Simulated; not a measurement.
Fr I, configuration [Rn] 7s1 (the NIST ground configuration).

Method: scalar-relativistic Kohn-Sham, BP86, spin-polarised, spherical densities, finite nucleus; open shells are filled with parallel spins first (spin-orbit coupling, left out, can overturn this in heavy ions); Fermi nuclear charge, rms radius 5.6951 fm; computed with a radial shooting solver on a logarithmic mesh with Libxc functionals.

Energy parts (hartree):
| part | energy |
|---|---|
| total | -24250.9529 |
| kinetic | 27895.2127 |
| electron-nucleus | -60891.2556 |
| Hartree | 9175.3675 |
| exchange-correlation | -430.2775 |

Orbitals (lengths in bohr, moments of r in powers of bohr; r(max) is where P^2 peaks):
| orbital | occ. | eigenvalue (hartree) | <r> | <r^4> | <1/r> | r(max) |
|---|---|---|---|---|---|---|
| 1s up | 1 | -3723.434 | 0.01480 | 2.624e-07 | 111.3 | 0.008955 |
| 1s down | 1 | -3723.434 | 0.01480 | 2.624e-07 | 111.3 | 0.008955 |
| 2s up | 1 | -681.2294 | 0.06222 | 0.00003690 | 26.21 | 0.05253 |
| 2s down | 1 | -681.2294 | 0.06222 | 0.00003690 | 26.21 | 0.05253 |
| 2p up | 3 | -576.1551 | 0.05718 | 0.00003193 | 22.51 | 0.04426 |
| 2p down | 3 | -576.1551 | 0.05718 | 0.00003193 | 22.51 | 0.04426 |
| 3s up | 1 | -168.0528 | 0.1605 | 0.001310 | 9.698 | 0.1483 |
| 3s down | 1 | -168.0528 | 0.1605 | 0.001310 | 9.698 | 0.1483 |
| 3p up | 3 | -138.4211 | 0.1635 | 0.001506 | 8.640 | 0.1497 |
| 3p down | 3 | -138.4211 | 0.1635 | 0.001506 | 8.640 | 0.1497 |
| 3d up | 5 | -110.4030 | 0.1484 | 0.001158 | 8.065 | 0.1221 |
| 3d down | 5 | -110.4029 | 0.1484 | 0.001158 | 8.065 | 0.1221 |
| 4s up | 1 | -40.65689 | 0.3502 | 0.02745 | 4.207 | 0.3316 |
| 4s down | 1 | -40.65679 | 0.3502 | 0.02745 | 4.207 | 0.3316 |
| 4p up | 3 | -30.95310 | 0.3751 | 0.03736 | 3.747 | 0.3519 |
| 4p down | 3 | -30.95299 | 0.3751 | 0.03736 | 3.747 | 0.3519 |
| 4d up | 5 | -20.41491 | 0.3914 | 0.04836 | 3.380 | 0.3561 |
| 4d down | 5 | -20.41478 | 0.3914 | 0.04836 | 3.380 | 0.3561 |
| 4f up | 7 | -8.97829 | 0.3971 | 0.06421 | 3.019 | 0.3142 |
| 4f down | 7 | -8.97816 | 0.3971 | 0.06420 | 3.019 | 0.3142 |
| 5s up | 1 | -8.14492 | 0.7499 | 0.5593 | 1.841 | 0.7039 |
| 5s down | 1 | -8.14471 | 0.7499 | 0.5592 | 1.841 | 0.7039 |
| 5p up | 3 | -5.27809 | 0.8474 | 0.9429 | 1.589 | 0.7824 |
| 5p down | 3 | -5.27779 | 0.8474 | 0.9428 | 1.589 | 0.7824 |
| 5d up | 5 | -2.11963 | 1.034 | 2.344 | 1.272 | 0.9071 |
| 5d down | 5 | -2.11911 | 1.034 | 2.343 | 1.272 | 0.9070 |
| 6s up | 1 | -1.04739 | 1.763 | 17.99 | 0.7375 | 1.578 |
| 6s down | 1 | -1.04645 | 1.761 | 17.84 | 0.7380 | 1.579 |
| 6p up | 3 | -0.45216 | 2.269 | 54.69 | 0.5642 | 1.937 |
| 6p down | 3 | -0.44894 | 2.253 | 52.44 | 0.5676 | 1.935 |
| 6d up | 0 | -0.01642 | 6.277 | 5549 | 0.2113 | 4.504 |
| 7s up | 1 | -0.09212 | 5.357 | 1646 | 0.2309 | 4.573 |
| 7p up | 0 | -0.02824 | 7.873 | 8416 | 0.1567 | 6.606 |

The highest occupied level is 7s up at -2.507 eV. The spin density at the nucleus is 53.96 e/bohr^3 (1s 0.17, 2s 0.04, 3s 0.01, 4s -0.01, 5s -0.03, 6s -0.68, 7s 54.46). The density falls to 0.001 e/bohr^3 at r = 4.93 bohr. Summed over all electrons, <r^2> = 98.80 bohr^2, which gives a Langevin (diamagnetic) susceptibility term of -78.2 x 10^-6 cm^3/mol.

Timing: the calculation behind this took 0.46 s on one thread (processor not recorded).
